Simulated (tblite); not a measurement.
Start geometry of `C[SiH](C)c1occc1F` from a force field or distance geometry (Å):
```
atom  x, y, z in Å
C1    -2.019    1.410   -0.082
Si2   -1.085   -0.040    0.580
C3    -1.618   -1.581   -0.351
C4     0.751    0.180    0.353
O5     1.507    1.083    0.927
C6     2.750    0.951    0.540
C7     2.817   -0.129   -0.333
C8     1.552   -0.624   -0.441
F9     1.199   -1.693   -1.207
H10   -3.135    1.245   -0.066
H11   -1.669    1.618   -1.099
H12   -1.818    2.252    0.628
H13   -1.349   -0.218    2.027
H14   -2.613   -1.860    0.029
H15   -1.709   -1.282   -1.409
H16   -0.924   -2.387   -0.143
H17    3.627    1.558    0.833
H18    3.728   -0.478   -0.797
```

Question: What comes out of this run: GFN2-xTB geometry optimisation, gas phase (tblite 0.8.0)?

Answer: 
```
atom  x, y, z in Å
C1    -1.9401    1.4762   -0.0061
Si2   -1.1068   -0.1237    0.5959
C3    -1.7363   -1.6435   -0.3484
C4     0.7417    0.0482    0.2724
O5     1.4140    1.0603    0.8720
C6     2.6999    0.9930    0.5066
C7     2.9160   -0.0540   -0.3368
C8     1.6458   -0.6542   -0.4785
F9     1.3746   -1.7313   -1.2268
H10   -3.0024    1.4755    0.2179
H11   -1.8304    1.6038   -1.0800
H12   -1.5025    2.3465    0.4740
H13   -1.2836   -0.2844    2.0493
H14   -2.8023   -1.7845   -0.1988
H15   -1.5614   -1.5494   -1.4164
H16   -1.2339   -2.5476   -0.0185
H17    3.3650    1.7344    0.9035
H18    3.8340   -0.3590   -0.7930
```

The energy falls by 12.1 kcal/mol over 101 L-BFGS steps, the largest force on an atom goes from 2.65 to 0.006 eV/Å, and the atoms move by 0.226 Å rms after alignment. The bond that changes most is C1–Si2 (Si-methyl carbon to SiH silicon), which lengthens by 0.054 Å. Bonds longer at the end by more than 0.005 Å: 6 of 18; shorter: 11. Among the angles that change most is O5–C6–H17, from 128.3° to 117.4°. Among the dihedrals that turn most is C4–Si2–C3–H15, from -80° to -59°. Rotational constants go from 2158, 1103, 797.3 to 2088, 1076, 773.4 MHz. The orientation of the end geometry is arbitrary; only internal coordinates are fixed.

Hardware: Intel Xeon at 2.50 GHz, one thread, shared host with 64 logical CPUs at a one-minute load of 62. Cost: 2.8 s of wall time.

Its lowest GFN2-xTB frequency is 7i cm⁻¹, too small to tell a flat minimum from a shallow saddle. One conformer, not necessarily the lowest.

All values are computed, not measured.
